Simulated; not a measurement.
Results of a calculation; reference values are marked as such.
Md, configuration [Rn] 5f11 6d2 7s2 (not the ground configuration).

Level of theory: Dirac Kohn-Sham, LDA (Slater exchange, Perdew-Wang correlation), spin-unpolarised, spherical densities, point nucleus; open shells fill j = l - 1/2 first (a radial shooting solver on a logarithmic mesh with Libxc functionals).

Energy parts (hartree):
part                       energy
total                 -35840.0764
kinetic                46843.6756
electron-nucleus      -95278.4889
Hartree                13149.2633
exchange-correlation    -554.5263

Orbitals (lengths in bohr, moments of r in powers of bohr; r(max) is where P^2 peaks):
orbital  occ.  eigenvalue (hartree)      <r^2>    r(max)      <r>  small-component weight
1s1/2       2             -5370.791  0.0001979  0.006746  0.01178                1.60e-01
2s1/2       2             -1040.801   0.002870   0.04174  0.04855                3.84e-02
2p1/2       2             -1006.073   0.001934   0.02890  0.03876                3.85e-02
2p3/2       4             -779.5680   0.003090   0.03910  0.05032                3.11e-02
3s1/2       2             -270.4565    0.01869    0.1187   0.1272                1.33e-02
3p1/2       2             -254.7735    0.01663    0.1092   0.1188                1.33e-02
3p3/2       4             -201.3119    0.02266    0.1292   0.1395                1.11e-02
3d3/2       4             -177.6109    0.01679   0.09855   0.1196                1.10e-02
3d5/2       6             -167.4376    0.01836    0.1037   0.1255                1.05e-02
4s1/2       2             -72.68541    0.08513    0.2630   0.2743                5.02e-03
4p1/2       2             -65.45793    0.08396    0.2582   0.2712                4.91e-03
4p3/2       4             -50.86806     0.1096    0.2961   0.3106                4.06e-03
4d3/2       4             -39.73872     0.1064    0.2825   0.3039                3.85e-03
4d5/2       6             -37.16976     0.1141    0.2929   0.3150                3.65e-03
4f5/2       6             -22.49040     0.1025    0.2435   0.2971                3.31e-03
4f7/2       8             -21.77220     0.1061    0.2480   0.3024                3.23e-03
5s1/2       2             -17.06221     0.3450    0.5333   0.5552                1.77e-03
5p1/2       2             -14.06659     0.3671    0.5438   0.5714                1.66e-03
5p3/2       4             -10.22249     0.4796    0.6188   0.6535                1.33e-03
5d3/2       4              -5.90755     0.5745    0.6530   0.7112                1.11e-03
5d5/2       6              -5.33963     0.6199    0.6762   0.7388                1.04e-03
5f5/2       6              -0.57123      1.221    0.7888    1.005                5.95e-04
5f7/2       5              -0.48471      1.306    0.8051    1.037                5.66e-04
6s1/2       2              -2.55594      1.631     1.108    1.208                4.43e-04
6p1/2       2              -1.63868      2.010     1.194    1.336                3.59e-04
6p3/2       4              -1.00886      2.912     1.406    1.606                2.48e-04
6d3/2       2              -0.10601      8.923     1.946    2.707                8.69e-05
6d5/2       0              -0.07624      11.05     2.096    2.996                7.07e-05
7s1/2       2              -0.20174      13.34     2.892    3.428                4.98e-05

The highest occupied level is 6d3/2 at -2.885 eV. Summed over all electrons, <r^2> = 90.39 bohr^2, which gives a Langevin (diamagnetic) susceptibility term of -71.6 x 10^-6 cm^3/mol.

Timing: the calculation behind this took 0.24 s on one thread (processor not recorded).
